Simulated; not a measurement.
Neutral oganesson, configuration [Rn] 5f14 6d10 7s1.5 7p6 7d0.5 (fractional occupations, a model configuration). All-electron calculation, scalar-relativistic Kohn-Sham, SCAN, spin-unpolarised, spherical densities, finite nucleus; meta-GGA in the generalised Kohn-Sham scheme; Fermi nuclear charge, rms radius 6.14 fm (estimated from 0.836 A^(1/3) + 0.57 fm). Program: a radial shooting solver on a logarithmic mesh with Libxc functionals.

Radial electron density D(r) = 4 pi r^2 rho(r):

| r (bohr) | D(r) (e/bohr) |
|---|---|
| 0.001558 | 133.3 |
| 0.002251 | 164.9 |
| 0.003253 | 188.6 |
| 0.0047 | 194.6 |
| 0.006791 | 179.3 |
| 0.00989 | 158.6 |
| 0.01429 | 170.3 |
| 0.02065 | 224.2 |
| 0.02983 | 251.5 |
| 0.0431 | 208.7 |
| 0.06277 | 218.0 |
| 0.0907 | 249.4 |
| 0.131 | 179.5 |
| 0.1893 | 199.9 |
| 0.2736 | 129.4 |
| 0.3984 | 86.47 |
| 0.5757 | 70.87 |
| 0.8318 | 35.85 |
| 1.202 | 19.36 |
| 1.736 | 8.266 |
| 2.509 | 3.809 |
| 3.654 | 1.040 |
| 5.279 | 0.1086 |
| 7.628 | 0.02229 |
| 11.02 | 0.03070 |
| 15.92 | 0.03170 |
| 23.19 | 0.009794 |
| 33.51 | 0.0004325 |

D(r) has 6 maxima, at r = 0.00434, 0.0282, 0.0837, 0.195, 0.446, 13.8 bohr, and minima at 0.0110, 0.0506, 0.142, 0.365, 7.51 bohr, inside which lie 1.76, 10.38, 30.18, 62.69, 117.56 electrons.

The calculation behind this needed 0.23 s of wall time on one thread (processor not recorded).
